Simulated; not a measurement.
`C[SiH](C)I` + `[NH2][GaH2]` → `C[SiH](C)[NH][GaH2]` + HI at 298.15 K and 1 bar (ligand exchange at the Si–I bond).

Calculated with an electronic-structure code (gas phase, PBE0-D4/def2-TZVP geometries, no zero-point term in ΔE). CBS: MP2 limit from def2 TZ/QZ plus the TZ coupled-cluster correction, frozen cores. Elements past krypton have def2 core potentials. For Ga, I outer-core shells are correlated without core-valence functions, which leaves a few kJ/mol of doubt a bond. Scalar relativity is left out up to krypton. Each species was taken in one conformer, which may not be the lowest.

```
              species  CCSD(T)/CBS energy (Eh)  H − E (kJ/mol)  S (J/(mol·K))
         `C[SiH](C)I`               -666.90817           239.5          355.0
        `[NH2][GaH2]`              -1981.05479           115.2          263.8
`C[SiH](C)[NH][GaH2]`              -2349.91257           322.2          399.6
                   HI               -298.03592            22.7          206.5
```

H − E and S are ideal-gas, rigid-rotor, harmonic terms from PBE0-D4/def2-TZVP, for one conformer and one mirror image of each species. 1 Eh = 2625.50 kJ/mol, R = 8.31446 J/(mol·K).

Problem. By hand: ΔE, ΔH, ΔS and ΔG.

Solution. ΔE = (-2349.91257) + (-298.03592) − (-666.90817) − (-1981.05479) = 0.01447 Eh = 38.0 kJ/mol. Δ(H − E) = 322.2 + 22.7 − 239.5 − 115.2 = -9.8, so ΔH = 28.2 kJ/mol. ΔS = 399.6 + 206.5 − 355.0 − 263.8 = -12.7 J/(mol·K). ΔG = 28.2 − 298.15 × (-12.7)/1000 = 32.0 kJ/mol.

Problem. By hand: the equilibrium constant, and the temperature at which ΔG would vanish if ΔH and ΔS stayed fixed.

Solution. log₁₀ K = −ΔG/(RT ln 10) = -5.6. ΔH and −TΔS have one sign here, so there is no such temperature.

The number of gas molecules stays the same, so ΔS is small and ΔH decides. A doubt of 5 kJ/mol in ΔE shifts log₁₀ K by 0.9 here. Other conformers and mirror images would add mixing entropy, several J/(mol·K) or more a flexible species. Modes under 60 cm⁻¹, often nearly free rotors, make the harmonic entropy too high. These are equilibria of isolated gas molecules and say nothing of rates. Largest T1 diagnostic: 0.014 (customary marks: 0.02 for closed shells, 0.045 for open ones).

ΔS is within the doubt of such terms, so its sign, and with it that verdict, could turn.

Wall times of runs on species here (2 to 15 atoms): PBE0-D4/def2-TZVP relaxation (4 runs), 2 to 73 s each on 2 to 4 threads, plus one NVIDIA H100 GPU for one of the runs; PBE0-D4/def2-TZVP vibrational analysis (4 runs), 3.6 s to 4.5 min each on 2 to 4 threads, plus one NVIDIA H100 GPU for one of the runs. They ran on various AMD EPYC and Arm Neoverse processors (where recorded). Some hosts and some GPUs were shared, and the program was a development build.
